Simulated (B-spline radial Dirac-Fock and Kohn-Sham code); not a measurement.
**Subshell cross sections of Bk²⁺, photon energy 2980 eV**

System: Bk²⁺, [Rn] 5f9.

These are calculated numbers from an atomic code on a B-spline grid; the model is independent-particle photoionisation in a Dirac-Hartree-Slater potential with a Latter tail, all multipoles, thresholds from Dirac-Fock ΔSCF. The asymmetry parameter β is from the dipole term alone. Kinetic energies are from the vacuum level. Open shells are spread statistically over j, without multiplet splitting.

| subshell | electrons | binding (eV) | kinetic (eV) | σ (kb) | β |
| --- | --- | --- | --- | --- | --- |
| N1 (4s) | 2 | 1773.9 | 1206.1 | 11.9 | 1.54 |
| N2 (4p1/2) | 2 | 1587.1 | 1392.9 | 13.2 | 1.35 |
| N3 (4p3/2) | 4 | 1273.3 | 1706.7 | 44.4 | 1.33 |
| N4 (4d3/2) | 4 | 978.4 | 2001.6 | 58.2 | 1.14 |
| N5 (4d5/2) | 6 | 921.8 | 2058.2 | 82.4 | 1.30 |
| N6 (4f5/2) | 6 | 531.6 | 2448.4 | 51.7 | 1.07 |
| N7 (4f7/2) | 8 | 516.7 | 2463.3 | 64.4 | 1.06 |
| O1 (5s) | 2 | 423.9 | 2556.1 | 3.91 | 1.63 |
| O2 (5p1/2) | 2 | 346.8 | 2633.2 | 4.17 | 1.61 |
| O3 (5p3/2) | 4 | 269.3 | 2710.7 | 11.7 | 1.52 |
| O4 (5d3/2) | 4 | 154.1 | 2825.9 | 11.8 | 1.32 |
| O5 (5d5/2) | 6 | 142.5 | 2837.5 | 16.4 | 1.42 |
| O6 (5f5/2) | 3.86 | 21.84 | 2958.2 | 3.34 | 1.13 |
| O7 (5f7/2) | 5.14 | 20.31 | 2959.7 | 4.04 | 1.11 |
| P1 (6s) | 2 | 76.79 | 2903.2 | 0.821 | 1.65 |
| P2 (6p1/2) | 2 | 52.18 | 2927.8 | 0.743 | 1.65 |
| P3 (6p3/2) | 4 | 39.39 | 2940.6 | 1.78 | 1.55 |

Branching ratios of the spin-orbit partners (statistical value in brackets): 4p 3.37 (2.00), 4d 1.42 (1.50), 4f 1.25 (1.33), 5p 2.81 (2.00), 5d 1.38 (1.50), 5f 1.21 (1.33), 6p 2.40 (2.00).

Run: 6.7 s of CPU time on 1 thread of Neoverse-V1 (shared host), peak memory 0.47 GiB.
